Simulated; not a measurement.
Program: an electronic-structure code.

A structure relaxed at PBE0-D4/def2-TZVP, charge 0, multiplicity 1:

Cartesian coordinates in Å:
```
C 1.771 -0.589 0.467
Si -0.053 -0.853 0.614
O -0.513 -0.129 2.017
O -0.844 -0.210 -0.667
Si -1.166 1.169 -1.481
H 2.296 -1.057 1.303
H 2.152 -1.020 -0.462
H 2.007 0.478 0.473
H -0.433 -2.288 0.629
H -1.410 -0.269 2.321
H -1.578 0.814 -2.861
H 0.039 2.041 -1.536
H -2.268 1.913 -0.816
```

(1) Give its formula and SMILES.

(2) Point group (tolerance 0.08 Å, 0.16 Å for H)?

(3) Summarise the bond lengths by kind.

Answers

(1) CH8O2Si2, `C[SiH](O)O[SiH3]`.

(2) C1.

(3) 1 × C–Si 1.849 Å; 3 × C–H 1.092 to 1.093 Å; 3 × O–Si 1.634 to 1.644 Å; 4 × H–Si 1.484 to 1.488 Å; 1 × H–O 0.958 Å.

Wall time of a run on this molecule (13 atoms): PBE0-D4/def2-TZVP relaxation, 51 s. It ran on one NVIDIA H100 GPU, with 2 threads of AMD EPYC 7R13. The host and GPU were shared with other jobs. The program was a development build.
